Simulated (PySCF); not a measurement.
C6H4FNO2.
InChI=1S/C6H4FNO2/c7-5-1-3-6(4-2-5)8(9)10/h1-4H

Torsions of this conformer, `[O:1]=[N+:2]([O-:3])[c:4]1[cH:5][cH:6][c:7]([F:8])[cH:9][cH:10]1`: O1–N2–C4–C5 -179°.

The closed-shell ground state was solved at several levels (PySCF, density fitting, gas phase, non-relativistic). Isolated species at its PBE0-D3(BJ)/def2-TZVP geometry, gas phase.

```csv
level,basis functions,total energy (Eh),HOMO (eV),LUMO (eV),gap (eV),dipole (D)
KT3/pcSseg-2,416,-543.9607,-7.07,-3.41,3.66,3.25
wB97X-D/pcSseg-2,416,-536.0169,-9.92,-0.86,9.06,3.24
PBE0/pcSseg-2,416,-535.6195,-8.18,-2.61,5.57,3.29
```

(1) Estimate the row for B97-2/pcSseg-2, a basis of 416 functions; the other rows only guide the guess.

(2) Over all these levels, which gives the widest orbital gap and which the narrowest?

(3) In the pcSseg-2 basis, how does the gap go with the fixed share of exact exchange?

(4) How far do the dipole and the HOMO energy spread over the levels?

Answers

(1) Total energy -536.0140 Eh, HOMO -7.93 eV, LUMO -2.66 eV, gap 5.27 eV, dipole 3.28 D.

(2) wB97X-D/pcSseg-2 (range-separated hybrid) has the widest, 9.06 eV, and KT3/pcSseg-2 (GGA) the narrowest, 3.66 eV. From the narrowest to the widest the HOMO moves by -2.85 eV and the LUMO by +2.55 eV.

(3) KT3 (0 %) 3.66 eV; B97-2 (21 %) 5.27 eV; PBE0 (25 %) 5.57 eV. Each rise in the share widens the gap here.

(4) The dipole runs from 3.24 to 3.29 D (mean 3.27 D) and the HOMO from -9.92 to -7.07 eV.

Note: wB97X-D ran without an empirical dispersion term, which enters the total energy and its gradient alone.

Wall time of the runs with 14 atoms in the input: B97-2/pcSseg-2 NMR shielding, 32 s; PBE0/pcSseg-2 NMR shielding, 36 s; wB97X-D/pcSseg-2 NMR shielding, 47 s; KT3/pcSseg-2 NMR shielding, 47 s. They ran on 2 threads of AMD EPYC 9R45. This isn't a like-for-like benchmark. The hosts were shared, so the times are rough.
